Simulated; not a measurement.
Correlation energies from several functionals, in hartree. Species: Ge3+ [Ar] 3d10 4s1; Mo [Kr] 4d5 5s1; Rn [Rn]; Ra2+ [Rn]; Ta43+ [Ar] 3d10 4s2. Method: non-relativistic Kohn-Sham, exchange-only LDA, spin-polarised, spherical densities, point nucleus; computed with a radial shooting solver on a logarithmic mesh with Libxc functionals. Every spin shell is full or empty, so the densities are truly spherical. Functionals are evaluated on that one density, not self-consistently.

| functional | Ge3+ | Mo | Rn | Ra2+ | Ta43+ |
|---|---|---|---|---|---|
| PW92 | -2.7098 | -3.8107 | -8.9884 | -9.1233 | -3.7728 |
| PBE | -1.4242 | -2.0764 | -5.3191 | -5.3921 | -1.7178 |
| PBEsol | -1.6298 | -2.3647 | -5.9489 | -6.0290 | -1.9844 |
| LYP | -1.4357 | -1.9968 | -4.6673 | -4.7180 | -1.6965 |
| PW91 | -1.5503 | -2.2504 | -5.7020 | -5.7834 | -1.9598 |
| AM05 | -2.5014 | -3.5382 | -8.4778 | -8.6103 | -3.5032 |
| OP (B88) | -1.3917 | -1.9269 | -4.5770 | -4.6345 | -1.6630 |
| SCAN | -1.4305 | -2.0843 | -5.3452 | -5.4162 | -1.7415 |
| B95 | -1.7237 | -2.5000 | -6.6031 | -6.7257 | -2.4786 |
| Tao-Mo | -1.3606 | -1.9932 | -5.2000 | -5.2748 | -1.6596 |

Run times: 5 timed runs behind this took 0.13 to 0.27 s of wall time each (median 0.18 s), on one thread (processor not recorded).
